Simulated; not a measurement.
System: B2H3 (charge -1, singlet). 
Structure (B3LYP-D3(BJ)/def2-TZVP minimum search):
```
B
H 1 1.2141
H 1 1.2141 2 116.07
B 1 1.5222 2 121.97 3 -180.00
H 4 1.1910 3 154.56 1 -180.00
```
Charge -1, spin multiplicity 1.

Give the harmonic wavenumbers at B3LYP-D3(BJ)/def2-TZVP (finite differences of forces, unscaled).

278, 407, 709, 890, 1008, 1219, 2430, 2455, 2654 cm⁻¹. Zero-point energy 17.2 kcal/mol.

From these and the geometry, give the ideal-gas thermochemistry at 298.15 K and 1 atm (rigid rotor, harmonic oscillator).

Point group C2v, rotational symmetry number 2. Rotational constants 236.3, 24.89, 22.51 GHz. S(trans) 35.54, S(rot) 17.06, S(vib) 3.05, S(elec, spin only) 0.00, S 55.7 cal/(mol K). H(298) - H(0) 2.98 kcal/mol; G - E(el) 3.6 kcal/mol.
